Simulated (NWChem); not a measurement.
System: CH4AlCl3O; SMILES of its parts OC.[Cl][Al]([Cl])[Cl]

NWChem input:

```
start job
memory heap 200 mb stack 900 mb global 1100 mb
geometry units angstroms noautosym nocenter noautoz
  Al    -0.008819     0.206106    -0.199940
  Cl     1.952073    -0.431759    -0.681648
  Cl    -0.197761     2.155353     0.615705
  Cl    -1.543276    -0.536271    -1.440419
  C      0.024160    -2.067768     1.757177
  O     -0.311718    -0.704187     1.475207
  H      1.114351    -2.190936     1.816928
  H     -0.372511    -2.663168     0.926285
  H     -0.464500    -2.374973     2.690695
  H     -0.182065    -0.109309     2.228766
end
basis spherical
  Al library def2-tzvp
  Cl library def2-tzvp
  C library def2-tzvp
  O library def2-tzvp
  H library def2-tzvp
end
dft
  xc xcamb88 1.00 lyp 0.81 vwn_5 0.19 hfexch 1.00
  cam 0.33 cam_alpha 0.19 cam_beta 0.46
  iterations 150
  semidirect filesize 400000000
end
property
  efieldgrad
end
task dft property
```

Output (shortened):

```
             Northwest Computational Chemistry Package (NWChem) 7.3.0
             --------------------------------------------------------

                             Geometry "geometry" -> ""
                             -------------------------

 Output coordinates in angstroms (scale by  1.889725989 to convert to a.u.)

  No.       Tag          Charge          X              Y              Z
 ---- ---------------- ---------- -------------- -------------- --------------
    1 Al                  13.0000    -0.00881900     0.20610600    -0.19994000
    2 Cl                  17.0000     1.95207300    -0.43175900    -0.68164800
    3 Cl                  17.0000    -0.19776100     2.15535300     0.61570500
    4 Cl                  17.0000    -1.54327600    -0.53627100    -1.44041900
    5 C                    6.0000     0.02416000    -2.06776800     1.75717700
    6 O                    8.0000    -0.31171800    -0.70418700     1.47520700
    7 H                    1.0000     1.11435100    -2.19093600     1.81692800
    8 H                    1.0000    -0.37251100    -2.66316800     0.92628500
    9 H                    1.0000    -0.46450000    -2.37497300     2.69069500
   10 H                    1.0000    -0.18206500    -0.10930900     2.22876600

 Effective nuclear repulsion energy (a.u.)     522.8646864472

                              NWChem Property Module
                              ----------------------

  itol2e modified to match energy
  convergence criterion.

                                 NWChem DFT Module
                                 -----------------

 Summary of "ao basis" -> "ao basis" (spherical)
 ------------------------------------------------------------------------------
       Tag                 Description            Shells   Functions and Types
 ---------------- ------------------------------  ------  ---------------------
 Al                        def2-tzvp                13       37   5s5p2d1f
 Cl                        def2-tzvp                13       37   5s5p2d1f
 C                         def2-tzvp                11       31   5s3p2d1f
 O                         def2-tzvp                11       31   5s3p2d1f
 H                         def2-tzvp                 4        6   3s1p

  itol2e modified to match energy
  convergence criterion.

[...]

          -----------------------
          Electric field gradient
          -----------------------

 1 a.u. = 0.324123 10**(16) esu/cm**3  ( or statvolts/cm**2 ) = 0.97174 10**(22) v/m**2

 ------------------------------------------------------------
   Atom      X         Y         Z
 ------------------------------------------------------------
    1 Al  -0.01667   0.38948  -0.37783
 ------------------------------------------------------------

 Electric field gradient in molecular frame (a.u.)
         XX             YY             ZZ             XY             XZ             YZ
 ------------------------------------------------------------------------------------------
        0.192999      -0.004932      -0.188067      -0.049588       0.105372       0.302609

 Principal components (a.u.) and orientation
 of principal axis w.r.t. absolute frame                      Asymmetry parameter eta
 --------------------------------------------------------------------------------------
       -0.433491       0.239543       0.193948                       0.105182

       -0.179502       0.650069       0.738370
       -0.581213       0.535482      -0.612740
        0.793707       0.539138      -0.281708

 ------------------------------------------------------------
   Atom      X         Y         Z
 ------------------------------------------------------------
    2 Cl   3.68888  -0.81591  -1.28813
 ------------------------------------------------------------

 Electric field gradient in molecular frame (a.u.)
         XX             YY             ZZ             XY             XZ             YZ
 ------------------------------------------------------------------------------------------
       -1.071990       0.466524       0.605466       0.631715       0.395120      -0.033640

 Principal components (a.u.) and orientation
 of principal axis w.r.t. absolute frame                      Asymmetry parameter eta
 --------------------------------------------------------------------------------------
       -1.372609       0.786159       0.586450                       0.145496

        0.927328       0.362410      -0.093387
       -0.322012       0.645497      -0.692562
       -0.190710       0.672304       0.715288

 ------------------------------------------------------------
   Atom      X         Y         Z
 ------------------------------------------------------------
    3 Cl  -0.37371   4.07303   1.16351
 ------------------------------------------------------------

 Electric field gradient in molecular frame (a.u.)
         XX             YY             ZZ             XY             XZ             YZ
 ------------------------------------------------------------------------------------------
        0.799825      -0.975397       0.175572       0.167061       0.095086      -0.730989

 Principal components (a.u.) and orientation
 of principal axis w.r.t. absolute frame                      Asymmetry parameter eta
 --------------------------------------------------------------------------------------
       -1.347386       0.817508       0.529878                       0.213472

       -0.088981       0.995088      -0.043391
        0.895775       0.060900      -0.440315
        0.435510       0.078048       0.896794

 ------------------------------------------------------------
   Atom      X         Y         Z
 ------------------------------------------------------------
    4 Cl  -2.91637  -1.01341  -2.72200
 ------------------------------------------------------------

[...]
```

Level: CAM-B3LYP/def2-TZVP. The geometry was optimised at PBE0/def2-SVP. NWChem prints the field gradient with the sign opposite to the second derivative of the potential.
